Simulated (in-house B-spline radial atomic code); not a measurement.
Successive ionisation energies of actinium; each step leads to the configuration of the next row (after the last: [Ar] 3d3/2(4) 3d5/2(4)). Dirac energy differences include first-order Breit, QED and recoil terms. NIST's values go from ground level to ground level; the uncertainty of those that are theory runs from under 0.1 % in few-electron ions to several per cent in heavy many-electron ones. Computed with a radial B-spline atomic code at the basis-set limit: Dirac-Hartree-Fock, jj configuration that fills j = l - 1/2 first, finite nuclei.

A number in brackets counts the electrons of a j subshell.

```
  ion           configuration  ionisation energy (eV)  tabulated value (eV)  computed minus tabulated (eV)  highest orbital  largest mean radius (bohr)
Ac57+  [Ar] 3d10 4s2 4p1/2(2)                  3810.7                  3811                              0            4p1/2                     0.30225
Ac58+  [Ar] 3d10 4s2 4p1/2(1)                  3892.1                  3893                             -1            4p1/2                      0.3012
Ac59+           [Ar] 3d10 4s2                  4093.5                  4093                              0            4s1/2                     0.30015
Ac60+           [Ar] 3d10 4s1                  4174.2                  4175                             -1            4s1/2                     0.29888
Ac61+               [Ar] 3d10                  6766.8                  6767                              0            3d5/2                     0.15818
Ac62+  [Ar] 3d3/2(4) 3d5/2(5)                  6929.7                  6923                              7            3d5/2                     0.15745
```

(1) Where is the largest jump?

Answers

(1) From Ac60+ to Ac61+, by a factor of 1.62 (4174.2 to 6766.8 eV); the highest orbital goes from 4s1/2 to 3d5/2.

Time and hardware: 7 timed runs behind this needed 0.32 to 0.95 s of wall time each (median 0.45 s), on one thread (processor not recorded).
